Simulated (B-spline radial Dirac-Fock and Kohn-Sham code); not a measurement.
**Magnetic form factor of the 4d shell of Am⁵³⁺**

System: Am⁵³⁺, configuration [Kr] 4d6.

Input of the calculation (task.json; shells as n, l, electrons):

```json
{"items": [{
  "Z": 95,
  "q": 53,
  "cfg": [[1, 0, 2], [2, 0, 2], [2, 1, 6], [3, 0, 2], [3, 1, 6], [3, 2, 10], [4, 0, 2], [4, 1, 6], [4, 2, 6]],
  "A": 243,
  "rrms": 5.9048,
  "do": ["scatter"],
  "s": [0.0, 0.04, 0.05, 0.06, 0.08, 0.1, 0.12, 0.16, 0.2, 0.26, 0.33, 0.43, 0.54, 0.7, 0.89, 1.14, 1.45, 1.86, 2.38, 3.04, 3.88, 4.96, 6.35],
  "pz": [0, 0.1, 0.2, 0.3, 0.4, 0.5, 0.6, 0.8, 1.0, 1.2, 1.4, 1.6, 1.8, 2.0, 2.5, 3.0, 4.0, 5.0, 7.0, 10.0, 15.0, 20.0, 30.0, 40.0, 60.0, 100.0],
  "hv_scatter": [1000, 2000, 5000, 10000, 20000, 100000, 500000, 1000000]
}]}
```

Run with: `python xray_run.py task.json out`

Calculated with a radial atomic solver, using Dirac-Fock orbitals of the configuration average with a finite nucleus. ⟨j_K⟩ is the integral of the 4d radial density with the spherical Bessel function j_K(4πsr), s = sin θ/λ.

```tsv
s (Å⁻¹)	⟨j0⟩	⟨j2⟩	⟨j4⟩
0	1.0000	0.0000	0.0000
0.04	0.9988	0.0005	0.0000
0.05	0.9981	0.0007	0.0000
0.06	0.9973	0.0011	0.0000
0.08	0.9952	0.0019	0.0000
0.1	0.9926	0.0030	0.0000
0.12	0.9893	0.0043	0.0000
0.16	0.9810	0.0076	0.0000
0.2	0.9705	0.0117	0.0000
0.26	0.9506	0.0196	0.0001
0.33	0.9215	0.0309	0.0004
0.43	0.8700	0.0507	0.0010
0.54	0.8018	0.0760	0.0024
0.7	0.6873	0.1165	0.0062
0.89	0.5397	0.1636	0.0143
1.14	0.3513	0.2120	0.0319
1.45	0.1633	0.2360	0.0620
```

Radial moments of the shell: ⟨r²⟩ = 0.1013, ⟨r⁴⟩ = 0.01498, ⟨r⁶⟩ = 0.002902 in powers of bohr.
